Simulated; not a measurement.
ClH$_{4}$NO$_{2}$Sn, SMILES `[NH2][Sn]([OH])([OH])[Cl]`. Charge 0, multiplicity 1. Sn takes the def2 core potential.

Z-matrix (Å, degrees):
```
Sn
O 1 1.942
O 1 1.942 2 113.9
N 1 1.985 2 106.6 3 -117.1
Cl 1 2.337 2 105.5 3 115.3
H 2 0.961 1 112.4 3 -94.5
H 3 0.961 1 112.5 2 93.8
H 4 1.011 1 113.8 2 177.8
H 4 1.011 1 113.8 2 -56.2
```

List the harmonic frequencies (cm⁻¹, unscaled) at PBE0-D4/def2-TZVP. (An estimate is asked.)

The program gave: 69, 116, 136, 159, 174, 181, 221, 237, 361, 524, 640, 657, 674, 851, 887, 890, 1562, 3557, 3658, 3885, 3887.

Is this a minimum?

Yes, all 21 modes are real.

Give the ideal-gas thermochemistry at 298.15 K and 1 bar (rigid rotor, harmonic oscillator; point group Cs, symmetry number 1).

Zero-point energy 139.5 kJ/mol; H(298) − E = 165.6 kJ/mol; entropy 395.1 J/(mol·K), of which translation 175.2, rotation 117.3, vibration 102.6; G(298) − E = 47.8 kJ/mol. Modes under 100 cm⁻¹ are hindered rotations or soft bends, so the harmonic entropy is rough.

Rotational constants (cm⁻¹)?

0.09514, 0.05853, 0.0564.

Wall times of runs on this molecule (9 atoms): PBE0-D4/def2-TZVP relaxation, 31 s; PBE0-D4/def2-TZVP vibrational analysis, 2.6 min. They ran on 4 threads of Arm Neoverse V2. The hosts were shared, so the times are rough. The program was a development build.
